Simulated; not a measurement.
Someone proposes this structure and relaxes it. [Zr(OH)3]+ (intended: SMILES [OH][Zr+]([OH])[OH]), bond Zr1-O4 stretched by 0.9 A.

```xyz
7

Zr     0.0756     0.0778    -0.1633
O      1.7848    -0.0868    -0.7842
H      2.6678    -0.1376    -1.1754
O     -0.7740    -1.1004     2.1493
H     -1.1690    -1.5053     2.9342
O     -1.0712     1.1000    -1.1506
H     -1.5140     1.6521    -1.8101
```
Charge +1, spin multiplicity 1.

Calculation: PBE/def2-TZVP with def2 ECPs, restricted.

After 11 energy evaluations the energy has fallen by 81.8 kcal/mol and the intended bonds are there. The end point (C3v): minimum.

Final geometry:
Distances (Å): Zr1–O2 1.882, Zr1–O4 1.882, Zr1–O6 1.882, O2–H3 0.971, O4–H5 0.971, O6–H7 0.971; angles (°): O2–Zr1–O4 110.8, O2–Zr1–O6 110.8, O4–Zr1–O6 110.8, Zr1–O2–H3 165.8, Zr1–O4–H5 165.8, Zr1–O6–H7 165.8.

Bonds are judged by distance (1.2 times the sum of covalent radii, 1.32 for bridging hydrogen, 1.5 where pieces are held stiffly; atoms across a flat four-ring of two O, N, S or halogen bridges, and doubly bridged s-block atoms, are not joined).
